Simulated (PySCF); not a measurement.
Species: Cu(THT)F, C₄H₈CuFS (singlet state).
Geometry (PBE0-D3(BJ)/def2-SVP, Å), atoms numbered from 1 in this order:
```
atom  x, y, z in Å
Cu1   -1.5686   -0.7823   -1.9873
S2    -1.4121   -0.7203    0.1802
C3    -0.9150    1.0433    0.4538
C4     0.5724    1.0271    0.7987
C5     1.2019   -0.1730    0.1010
C6     0.2986   -1.3533    0.4085
H7    -1.5398    1.4558    1.2575
H8    -1.1257    1.5939   -0.4718
H9     1.0458    1.9759    0.5048
H10    0.6989    0.9235    1.8887
H11    1.2355   -0.0112   -0.9893
H12    2.2308   -0.3594    0.4461
H13    0.4368   -2.2140   -0.2587
H14    0.3989   -1.6897    1.4518
F15   -1.5913   -0.7924   -3.7401
```

The closed-shell ground state was solved at several levels (PySCF, density fitting, gas phase, non-relativistic).

| level | basis functions | HOMO (eV) | LUMO (eV) | gap (eV) | dipole (D) |
| --- | --- | --- | --- | --- | --- |
| B3LYP/pcSseg-1 (pcSseg-2 on Cu) | 222 | -6.17 | -0.58 | 5.59 | 7.83 |
| PBE/pcSseg-1 (pcSseg-2 on Cu) | 222 | -4.86 | -1.30 | 3.56 | 7.35 |
| PBE0/pcSseg-1 (pcSseg-2 on Cu) | 222 | -6.37 | -0.37 | 6.00 | 7.93 |

(1) What might CAM-B3LYP/def2-SVPD (228 basis functions) give for the same quantities?

(2) Over all these levels, which gives the widest orbital gap and which the narrowest?

(3) In the pcSseg-1 (pcSseg-2 on Cu) basis, how does the gap go with the fixed share of exact exchange?

(4) How far do the dipole and the HOMO energy spread over the levels?

Answers

(1) HOMO -8.11 eV, LUMO 0.23 eV, gap 8.34 eV, dipole 8.38 D.

(2) CAM-B3LYP/def2-SVPD (range-separated hybrid) has the widest, 8.34 eV, and PBE/pcSseg-1 (pcSseg-2 on Cu) (GGA) the narrowest, 3.56 eV. Functional and basis both differ between the two, so the spread mixes both effects.

(3) PBE (0 %) 3.56 eV; B3LYP (20 %) 5.59 eV; PBE0 (25 %) 6.00 eV. Each rise in the share widens the gap here.

(4) The dipole runs from 7.35 to 8.38 D (mean 7.87 D) and the HOMO from -8.11 to -4.86 eV.

Wall time of the runs with 15 atoms in the input: B3LYP/pcSseg-1 Cu:pcSseg-2 NMR shielding, 37 s; PBE0/pcSseg-1 Cu:pcSseg-2 NMR shielding, 58 s; PBE/pcSseg-1 Cu:pcSseg-2 NMR shielding, 64 s; TDDFT CAM-B3LYP/def2-SVPD, 95 s. They ran on one thread of Arm Neoverse V1. This isn't a like-for-like benchmark. The hosts were shared with other jobs.
